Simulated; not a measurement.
System: H$_{3}$O (charge 0, doublet). 
Structure (B3LYP-D3(BJ)/def2-TZVP minimum search):
```xyz
4

O      0.2540     0.2696     0.0104
H     -0.6053    -0.1667    -0.0041
H      0.8995    -0.4438    -0.0240
H     -2.3263    -1.5462    -0.0550
```
Charge 0, spin multiplicity 2.

Basis-set convergence of Hartree-Fock and CCSD(T) correlation energies (hartree) with the program. Correlated levels leave the core frozen unless marked. UHF or UKS for open shells. No spin-orbit coupling. No relativistic terms.

```csv
basis,functions,E(HF),"E(corr, CCSD(T))"
def2-SVP,29,-76.45902,-0.21441
def2-TZVPP,73,-76.56107,-0.27562
def2-QZVPP,147,-76.56552,-0.29586
```

Extrapolating the two largest sets (X = 3 and 4) as X^-3: E(corr) = (64·(-0.29586) - 27·(-0.27562))/37 = -0.3106 Eh, an estimate of the basis-set limit. The largest set recovers 95.2 % of it, the smallest 69.0 %.
